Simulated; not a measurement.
Reaction (redistribution): `[GaH2][N]1BC1` + `OB[SiH3]` → `O[BH][GaH2]` + `[SiH3]N1BC1`

Calculated with an electronic-structure code (gas phase, PBE0-D4/def2-TZVP geometries, no zero-point term in ΔE). CCSD(T)/CBS adds triple-zeta CCSD(T) − MP2 to the extrapolated MP2 energy (def2 sets, frozen cores). DFT in def2-TZVPP. For Ga outer-core shells are correlated without core-valence functions, which leaves a few kJ/mol of doubt a bond. Scalar relativity is left out up to krypton. Each species was taken in one conformer, which may not be the lowest.

```tsv
level	ΔE (kJ/mol)
BLYP-D4	1.1
r2SCAN-D4	2.7
BLYP	1.3
PBE0	2.4
CCSD/def2-SVP	15.8
HF/def2-TZVPP	-4.2
CCSD/def2-TZVPP	2.5
SCS-MP2/def2-QZVPP	0.6
```

Task: What does CCSD(T)/CBS give? (Estimate.)

Result: the program gave: +0.4 kJ/mol. The listed levels differ from it by 0.7, 2.3, 0.9, 2.0, 15.4, -4.6, 2.1, 0.2 kJ/mol.

Task: What do rigid-rotor, harmonic-oscillator terms from PBE0-D4/def2-TZVP frequencies (298.15 K, 1 bar) make of the CCSD(T)/CBS value? (An estimate is asked.)

Result: The calculation gave: ΔZPE = +1.1 kJ/mol, ΔH = +1.4 kJ/mol, ΔS = -2 J/(mol·K), ΔG = +2.0 kJ/mol.

Largest T1 diagnostic among the species: 0.014.

From BLYP to BHLYP (50 % exact exchange), in def2-TZVPP and without D4, ΔE moves by −4.6 kJ/mol. In def2-TZVPP, CCSD(T) changes the Hartree–Fock value by +8.7 kJ/mol (the triples alone add +1.9 kJ/mol) and MP2 changes it by +7.9 kJ/mol.

CCSD(T)/CBS has its own doubt, a few kJ/mol and more with outer-core shells, so smaller differences from it don't rank the levels.

Wall times of runs on species here (7 to 10 atoms): BLYP-D4/def2-TZVPP single point (4 runs), 1.5 to 4 s each; CCSD(T)/def2-SVP single point (4 runs), 1.1 to 12 s each; PBE0-D4/def2-TZVP relaxation (4 runs), 14 s to 3 min each; PBE0-D4/def2-TZVP vibrational analysis (4 runs), 57 s to 3.1 min each. They ran on 2 threads of various Arm Neoverse and Intel Xeon processors. The hosts were shared, and the program was a development build.
